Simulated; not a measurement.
F3S, charge -1, singlet, at a GFN2-xTB geometry (a state made from the parent by changing its charge) (a gas-phase anion, which may not be bound at this level). Base run: PBE0/pcseg-1 run with an electronic-structure code.

Here is a job for the program.
Input:
```yaml
crystal:
  periodic: [false, false, false]
  atoms:
    - {symbol: F, position_ang: [1.71325357, -0.67410845, 0.10089376]}
    - {symbol: S, position_ang: [0.19449596, 0.33154171, 0.05171025]}
    - {symbol: F, position_ang: [-1.41601136, 1.18079348, -0.02186657]}
    - {symbol: F, position_ang: [-0.64301281, -1.09609250, -0.17095651]}
basis:
  gaussian:
    orbitals: pcseg-1.json
hamiltonian:
  xc: pbe0
total_charge: -1
```
The basis file holds pcseg-1 in the JSON format of the Basis Set Exchange.

The bond that is stretched is that between atoms 1 and 2. A test that says stable can miss a lower solution.

The base run was repeated with changes; each row names its change, and settings that it needs were set with it.

| change | ΔE vs base (kcal/mol) | <S^2> | stability test says |
|---|---|---|---|
| base | 0.000 | 0.000 | minimum (restricted orbitals) |
| spin_polarized = on; lower_state_search = off | 0.000 | 0.000 | undecided (no full test) |
| spin_polarized = on; lower_state_search = standard | 0.000 | 0.000 | minimum |
| bond × 1.25 | 14.90 | 0.000 | minimum (restricted orbitals) |
| spin_polarized = on; lower_state_search = off; bond × 1.25 | 14.90 | 0.000 | undecided (no full test) |
| spin_polarized = on; lower_state_search = standard; bond × 1.25 | 14.90 | 0.000 | minimum |
| bond × 1.5 | 34.88 | 0.000 | minimum (restricted orbitals) |
| spin_polarized = on; lower_state_search = off; bond × 1.5 | 34.88 | 0.000 | undecided (no full test) |
| spin_polarized = on; lower_state_search = standard; bond × 1.5 | 34.88 | 0.000 | minimum |
| bond × 1.8 | 51.16 | 0.000 | minimum (restricted orbitals) |
| spin_polarized = on; lower_state_search = off; bond × 1.8 | 51.16 | 0.000 | undecided (no full test) |
| spin_polarized = on; lower_state_search = standard; bond × 1.8 | 50.28 | 0.175 | minimum |
| bond × 2.2 | 62.69 | 0.000 | minimum (restricted orbitals) |
| spin_polarized = on; lower_state_search = off; bond × 2.2 | 62.69 | 0.000 | undecided (no full test) |
| spin_polarized = on; lower_state_search = standard; bond × 2.2 | 59.05 | 0.318 | minimum |
| bond × 3.0 | 69.1 | 0.000 | minimum (restricted orbitals) |
| spin_polarized = on; lower_state_search = off; bond × 3.0 | 69.1 | 0.000 | undecided (no full test) |
| spin_polarized = on; lower_state_search = standard; bond × 3.0 | 62.61 | 0.394 | minimum |

A gas-phase anion may not be bound at this level; its values then depend on the basis.

Where a bond breaks into two radicals, a solution with restricted orbitals usually stops being the lowest and lies too high; an unrestricted one lies lower at the price of spin contamination, which <S^2> shows.
